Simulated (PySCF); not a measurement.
Compound: 3,5-difluoropyridine, C5H3F2N.
SMILES: `Fc1cncc(F)c1`

The geometry is computed with GFN2-xTB (gas phase).

Masses are those of the commonest isotopes; rigid-rotor values at the optimised geometry. 

Problem. Give the principal moments of inertia and the rotational constants in cm⁻¹.

Solution. Ia = 130.17, Ib = 283.09, Ic = 413.26 u·Å²; 505379 MHz·u·Å²/I gives 3882, 1785 and 1223 MHz, that is A = 0.12950, B = 0.05955, C = 0.04079 cm⁻¹.

Problem. What kind of rotor is it?

Solution. An asymmetric top. Ray's parameter κ = (2B − A − C)/(A − C) = -0.577; −1 is the prolate and +1 the oblate limit.

Problem. Is it planar, by Δ = Ic − Ia − Ib?

Solution. Planar: Δ = Ic − Ia − Ib = 0.00 u·Å². For a rigid frame Δ = −2 Σ m c², so it vanishes when all atoms lie in the ab plane; here none is more than 0.01 Å from it.

Problem. List the rotational levels J(Ka,Kc) to J = 3 (K).

Solution. Above 0(0,0), as E/k:
J = 1: 1(0,1) 0.144, 1(1,1) 0.245, 1(1,0) 0.272
J = 2: 2(0,2) 0.428, 2(1,2) 0.507, 2(1,1) 0.588, 2(2,1) 0.890, 2(2,0) 0.894
J = 3: 3(0,3) 0.843, 3(1,3) 0.897, 3(1,2) 1.058, 3(2,2) 1.323, 3(2,1) 1.346, 3(3,1) 1.896, 3(3,0) 1.897

Problem. Estimate the classical rotational partition function at 10 K, 50 K and 500 K.

Solution. Point group C2v, symmetry number σ = 2; q = (√π/σ)·√((kT/h)³/(ABC)), k/h = 20836.6 MHz/K: 916 at 10 K, 10200 at 50 K, 324000 at 500 K.

No GFN2-xTB frequencies stand behind this structure, so it isn't proved a minimum. These are rigid-rotor constants of the computed structure; measured ground-state constants (B0) also hold zero-point vibration.

The B3LYP/pcJ-1 indirect spin-spin coupling run behind this (11 atoms in its input) needed 53 s of wall time on one thread (processor not recorded).
